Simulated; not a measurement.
Input (B3LYP-D3(BJ)/def2-TZVP):

Input:
```yaml
crystal:
  periodic: [false, false, false]
  atoms:
    - {symbol: C, position_ang: [1.82966601, 0.56494262, 0.83316173]}
    - {symbol: C, position_ang: [1.68526190, -0.01721301, -0.51785174]}
    - {symbol: C, position_ang: [0.56193544, -0.92970072, -0.84395297]}
    - {symbol: C, position_ang: [-0.60759843, -0.05669899, -1.23351160]}
    - {symbol: C, position_ang: [-1.62110591, 0.30951619, -0.46078727]}
    - {symbol: C, position_ang: [-1.89314964, -0.11045132, 0.94629137]}
    - {symbol: H, position_ang: [1.15761186, 1.42183373, 0.97737310]}
    - {symbol: H, position_ang: [1.58342090, -0.16716683, 1.60266580]}
    - {symbol: H, position_ang: [2.84581326, 0.92303657, 0.99396184]}
    - {symbol: H, position_ang: [2.21224914, 0.45005499, -1.33361703]}
    - {symbol: H, position_ang: [0.31055840, -1.55511130, 0.01284561]}
    - {symbol: H, position_ang: [0.81909681, -1.57352004, -1.68906534]}
    - {symbol: H, position_ang: [-0.53886454, 0.35140775, -2.23327283]}
    - {symbol: H, position_ang: [-2.36289322, 0.98524333, -0.87096005]}
    - {symbol: H, position_ang: [-1.14992478, -0.80900376, 1.31741844]}
    - {symbol: H, position_ang: [-1.90127050, 0.76385599, 1.59805883]}
    - {symbol: H, position_ang: [-2.87689038, -0.57625310, 1.01147766]}
basis:
  gaussian:
    orbitals: def2-TZVP
hamiltonian:
  xc: b3lyp
  dispersion: d3bj
magnetization: {spin_polarized: true, initial_magnetization: 1}
relax: {f_tol: 0.002, max_steps: 150}
```

Output:

```
Functional definition: B3LYP
integrals: 0.19 GiB planned
1564 factors; their error is unknown
0.35 GiB of the device are held for the grids
1.52 GiB of device memory are held for the factors and their scratch space
mean field: 1.80 GiB planned
mean field evaluation 1: about -6386.3089 eV, gradient 5.7e1 eV
mean field evaluation 2: about -6376.3877 eV, gradient 7.1e1 eV
mean field evaluation 4: about -6402.1731 eV, gradient 3.3e0 eV
mean field evaluation 8: about -6402.2222 eV, gradient 3.7e-1 eV
mean field evaluation 16: about -6402.1842 eV, gradient 7.2e-3 eV
mean field -6402.18418548 eV, -235.2759292601 hartree, gradient 5.4e-5 eV, S^2 0.754500; 0 other end points of the search recorded, 0 dependent functions left out
the calculation of the forces begins
reference -6402.18450236 eV, -235.2759409051 hartree; 24, 23 occupied and 228, 229 virtual orbitals, 1564 factors
relax step   1: F+E_penalty+E_count = -6402.80737845 eV  Δ(F+E_penalty+E_count) = +0.000e0 eV  max|allowed force component| = 3.096e-1 eV/Å  Δτ_max = 0.0000 Å  (38 SCF iters, accepted)
these checks for a lower state are left out or cut short: starts, cluster_reference, orbital_swaps, neighbouring_geometries, increment
integrals: 0.19 GiB planned
1564 factors; their error is unknown
0.34 GiB of the device are held for the grids
1.52 GiB of device memory are held for the factors and their scratch space
mean field: 1.79 GiB planned
mean field -6402.21431457 eV, -235.2770364836 hartree, gradient 1.5e-5 eV, S^2 0.754273; 0 other end points of the search recorded, 0 dependent functions left out
the calculation of the forces begins
reference -6402.21463269 eV, -235.2770481745 hartree; 24, 23 occupied and 228, 229 virtual orbitals, 1564 factors
relax step   2: F+E_penalty+E_count = -6402.83154736 eV  Δ(F+E_penalty+E_count) = -2.417e-2 eV  max|allowed force component| = 1.320e-1 eV/Å  Δτ_max = 0.0591 Å  (39 SCF iters, accepted)
these checks for a lower state are left out or cut short: starts, cluster_reference, orbital_swaps, neighbouring_geometries, increment
integrals: 0.19 GiB planned
1564 factors; their error is unknown
0.34 GiB of the device are held for the grids
1.52 GiB of device memory are held for the factors and their scratch space
mean field: 1.79 GiB planned
mean field evaluation 32: about -6402.2207 eV, gradient 4.8e-1 eV
mean field -6402.22144665 eV, -235.2772985830 hartree, gradient 1.4e-5 eV, S^2 0.754184; 0 other end points of the search recorded, 0 dependent functions left out
the calculation of the forces begins
reference -6402.22176655 eV, -235.2773103390 hartree; 24, 23 occupied and 228, 229 virtual orbitals, 1564 factors
relax step   3: F+E_penalty+E_count = -6402.83578249 eV  Δ(F+E_penalty+E_count) = -4.235e-3 eV  max|allowed force component| = 7.814e-2 eV/Å  Δτ_max = 0.0772 Å  (39 SCF iters, accepted)
these checks for a lower state are left out or cut short: starts, cluster_reference, orbital_swaps, neighbouring_geometries, increment
integrals: 0.19 GiB planned
1564 factors; their error is unknown
0.34 GiB of the device are held for the grids
1.52 GiB of device memory are held for the factors and their scratch space
mean field: 1.78 GiB planned
mean field -6402.22364328 eV, -235.2773793075 hartree, gradient 2.3e-5 eV, S^2 0.754169; 0 other end points of the search recorded, 0 dependent functions left out
the calculation of the forces begins
reference -6402.22396266 eV, -235.2773910444 hartree; 24, 23 occupied and 228, 229 virtual orbitals, 1564 factors
relax step   4: F+E_penalty+E_count = -6402.83782755 eV  Δ(F+E_penalty+E_count) = -2.045e-3 eV  max|allowed force component| = 5.090e-2 eV/Å  Δτ_max = 0.0267 Å  (39 SCF iters, accepted)
these checks for a lower state are left out or cut short: starts, cluster_reference, orbital_swaps, neighbouring_geometries, increment
integrals: 0.19 GiB planned
1564 factors; their error is unknown
[...]
the calculation of the forces begins
reference -6402.22793895 eV, -235.2775371704 hartree; 24, 23 occupied and 228, 229 virtual orbitals, 1564 factors
relax step  10: F+E_penalty+E_count = -6402.84135228 eV  Δ(F+E_penalty+E_count) = -2.600e-5 eV  max|allowed force component| = 9.407e-3 eV/Å  Δτ_max = 0.0063 Å  (39 SCF iters, accepted)
these checks for a lower state are left out or cut short: starts, cluster_reference, orbital_swaps, neighbouring_geometries, increment
integrals: 0.19 GiB planned
1564 factors; their error is unknown
0.34 GiB of the device are held for the grids
1.52 GiB of device memory are held for the factors and their scratch space
mean field: 1.79 GiB planned
mean field -6402.22763168 eV, -235.2775258785 hartree, gradient 2.6e-5 eV, S^2 0.754183; 0 other end points of the search recorded, 0 dependent functions left out
the calculation of the forces begins
reference -6402.22795111 eV, -235.2775376173 hartree; 24, 23 occupied and 228, 229 virtual orbitals, 1564 factors
relax step  11: F+E_penalty+E_count = -6402.84137016 eV  Δ(F+E_penalty+E_count) = -1.788e-5 eV  max|allowed force component| = 7.320e-3 eV/Å  Δτ_max = 0.0046 Å  (37 SCF iters, accepted)
these checks for a lower state are left out or cut short: starts, cluster_reference, orbital_swaps, neighbouring_geometries, increment
integrals: 0.19 GiB planned
1564 factors; their error is unknown
0.34 GiB of the device are held for the grids
1.52 GiB of device memory are held for the factors and their scratch space
mean field: 1.79 GiB planned
mean field evaluation 96: about -6402.2276 eV, gradient 5.3e-4 eV
mean field -6402.22759594 eV, -235.2775245652 hartree, gradient 2.5e-5 eV, S^2 0.754185; 0 other end points of the search recorded, 0 dependent functions left out
the calculation of the forces begins
reference -6402.22791529 eV, -235.2775363010 hartree; 24, 23 occupied and 228, 229 virtual orbitals, 1564 factors
relax step  12: F+E_penalty+E_count = -6402.84138730 eV  Δ(F+E_penalty+E_count) = -1.715e-5 eV  max|allowed force component| = 6.527e-3 eV/Å  Δτ_max = 0.0093 Å  (37 SCF iters, accepted)
these checks for a lower state are left out or cut short: starts, cluster_reference, orbital_swaps, neighbouring_geometries, increment
integrals: 0.19 GiB planned
1564 factors; their error is unknown
0.34 GiB of the device are held for the grids
1.52 GiB of device memory are held for the factors and their scratch space
mean field: 1.79 GiB planned
mean field -6402.22754232 eV, -235.2775225945 hartree, gradient 2.3e-5 eV, S^2 0.754187; 0 other end points of the search recorded, 0 dependent functions left out
the calculation of the forces begins
reference -6402.22786161 eV, -235.2775343282 hartree; 24, 23 occupied and 228, 229 virtual orbitals, 1564 factors
relax step  13: F+E_penalty+E_count = -6402.84139459 eV  Δ(F+E_penalty+E_count) = -7.292e-6 eV  max|allowed force component| = 2.943e-3 eV/Å  Δτ_max = 0.0064 Å  (36 SCF iters, accepted)
these checks for a lower state are left out or cut short: starts, cluster_reference, orbital_swaps, neighbouring_geometries, increment
integrals: 0.19 GiB planned
1564 factors; their error is unknown
0.34 GiB of the device are held for the grids
1.52 GiB of device memory are held for the factors and their scratch space
mean field: 1.79 GiB planned
mean field -6402.22746862 eV, -235.2775198862 hartree, gradient 1.7e-5 eV, S^2 0.754189; 0 other end points of the search recorded, 0 dependent functions left out
the calculation of the forces begins
reference -6402.22778787 eV, -235.2775316184 hartree; 24, 23 occupied and 228, 229 virtual orbitals, 1564 factors
relax step  14: F+E_penalty+E_count = -6402.84139990 eV  Δ(F+E_penalty+E_count) = -5.304e-6 eV  max|allowed force component| = 2.215e-3 eV/Å  Δτ_max = 0.0060 Å  (37 SCF iters, accepted)
these checks for a lower state are left out or cut short: starts, cluster_reference, orbital_swaps, neighbouring_geometries, increment
integrals: 0.19 GiB planned
1564 factors; their error is unknown
0.34 GiB of the device are held for the grids
1.52 GiB of device memory are held for the factors and their scratch space
mean field: 1.79 GiB planned
mean field -6402.22742644 eV, -235.2775183361 hartree, gradient 1.7e-5 eV, S^2 0.754189; 0 other end points of the search recorded, 0 dependent functions left out
the calculation of the forces begins
reference -6402.22774566 eV, -235.2775300673 hartree; 24, 23 occupied and 228, 229 virtual orbitals, 1564 factors
relax step  15: F+E_penalty+E_count = -6402.84140250 eV  Δ(F+E_penalty+E_count) = -2.603e-6 eV  max|allowed force component| = 4.412e-3 eV/Å  Δτ_max = 0.0043 Å  (38 SCF iters, accepted)
these checks for a lower state are left out or cut short: starts, cluster_reference, orbital_swaps, neighbouring_geometries, increment
integrals: 0.19 GiB planned
1564 factors; their error is unknown
0.34 GiB of the device are held for the grids
1.52 GiB of device memory are held for the factors and their scratch space
mean field: 1.79 GiB planned
mean field -6402.22739292 eV, -235.2775171043 hartree, gradient 1.6e-5 eV, S^2 0.754189; 0 other end points of the search recorded, 0 dependent functions left out
the calculation of the forces begins
reference -6402.22771214 eV, -235.2775288352 hartree; 24, 23 occupied and 228, 229 virtual orbitals, 1564 factors
relax step  16: F+E_penalty+E_count = -6402.84140499 eV  Δ(F+E_penalty+E_count) = -2.492e-6 eV  max|allowed force component| = 3.996e-3 eV/Å  Δτ_max = 0.0036 Å  (38 SCF iters, accepted)
these checks for a lower state are left out or cut short: starts, cluster_reference, orbital_swaps, neighbouring_geometries, increment
integrals: 0.19 GiB planned
1564 factors; their error is unknown
0.34 GiB of the device are held for the grids
1.52 GiB of device memory are held for the factors and their scratch space
mean field: 1.79 GiB planned
mean field evaluation 128: about -6402.2646 eV, gradient 4.8e-1 eV
mean field -6402.22739695 eV, -235.2775172523 hartree, gradient 1.8e-5 eV, S^2 0.754188; 0 other end points of the search recorded, 0 dependent functions left out
the calculation of the forces begins
reference -6402.22771616 eV, -235.2775289832 hartree; 24, 23 occupied and 228, 229 virtual orbitals, 1564 factors
relax step  17: F+E_penalty+E_count = -6402.84140656 eV  Δ(F+E_penalty+E_count) = -1.564e-6 eV  max|allowed force component| = 2.189e-3 eV/Å  Δτ_max = 0.0019 Å  (37 SCF iters, accepted)
these checks for a lower state are left out or cut short: starts, cluster_reference, orbital_swaps, neighbouring_geometries, increment
integrals: 0.19 GiB planned
1564 factors; their error is unknown
0.34 GiB of the device are held for the grids
1.52 GiB of device memory are held for the factors and their scratch space
mean field: 1.79 GiB planned
mean field -6402.22739474 eV, -235.2775171710 hartree, gradient 1.8e-5 eV, S^2 0.754188; 0 other end points of the search recorded, 0 dependent functions left out
the calculation of the forces begins
reference -6402.22771394 eV, -235.2775289014 hartree; 24, 23 occupied and 228, 229 virtual orbitals, 1564 factors
relax step  18: F+E_penalty+E_count = -6402.84140721 eV  Δ(F+E_penalty+E_count) = -6.468e-7 eV  max|allowed force component| = 1.220e-3 eV/Å  Δτ_max = 0.0023 Å  (38 SCF iters, accepted)
integrals: 0.19 GiB planned
1564 factors; their error is unknown
0.34 GiB of the device are held for the grids
1.52 GiB of device memory are held for the factors and their scratch space
mean field: 1.79 GiB planned
mean field evaluation 160: about -6402.2274 eV, gradient 5.3e-2 eV
mean field -6402.22739474 eV, -235.2775171710 hartree, gradient 2.0e-5 eV, S^2 0.754188; 1 other end points of the search recorded, 0 dependent functions left out
the calculation of the forces begins
reference -6402.22771394 eV, -235.2775289014 hartree; 24, 23 occupied and 228, 229 virtual orbitals, 1564 factors
Total energy: -6402.84172640 eV, -235.3000934434 hartree
Atom 0 at     1.861864     0.613477     0.793785 Å, force     0.000892    -0.000360     0.000472 eV/Å
Atom 1 at     1.765878    -0.091329    -0.509971 Å, force     0.000151     0.000508     0.000025 eV/Å
Atom 2 at     0.548951    -0.893432    -0.847913 Å, force    -0.000434    -0.001220    -0.000228 eV/Å
Atom 3 at    -0.610388     0.009423    -1.205374 Å, force    -0.000487     0.001054     0.000903 eV/Å
Atom 4 at    -1.649695     0.328066    -0.436364 Å, force     0.000621     0.000276    -0.000244 eV/Å
Atom 5 at    -1.945544    -0.161270     0.947378 Å, force     0.000195     0.000167    -0.000389 eV/Å
Atom 6 at     1.130618     1.432245     0.867675 Å, force    -0.000743     0.000663    -0.000084 eV/Å
Atom 7 at     1.645104    -0.061274     1.629652 Å, force    -0.000281    -0.000359     0.000088 eV/Å
Atom 8 at     2.850665     1.044988     0.952487 Å, force     0.000036     0.000081    -0.000098 eV/Å
Atom 9 at     2.446095     0.180448    -1.307964 Å, force     0.000059    -0.000166    -0.000315 eV/Å
Atom 10 at     0.280449    -1.532974    -0.002558 Å, force    -0.000004     0.000167     0.000097 eV/Å
Atom 11 at     0.758461    -1.552920    -1.694378 Å, force     0.000099    -0.000090    -0.000234 eV/Å
Atom 12 at    -0.539746     0.475858    -2.183302 Å, force     0.000077    -0.000029     0.000045 eV/Å
Atom 13 at    -2.377450     1.024127    -0.844694 Å, force    -0.000333    -0.000653    -0.000204 eV/Å
Atom 14 at    -1.204465    -0.870496     1.312024 Å, force     0.000219    -0.000239     0.000090 eV/Å
Atom 15 at    -1.981057     0.674736     1.652257 Å, force     0.000043     0.000191     0.000165 eV/Å
Atom 16 at    -2.925825    -0.644900     0.987494 Å, force    -0.000108     0.000009    -0.000091 eV/Å
Dipole moment:    -0.025038     0.026949     0.051861 e Å
```
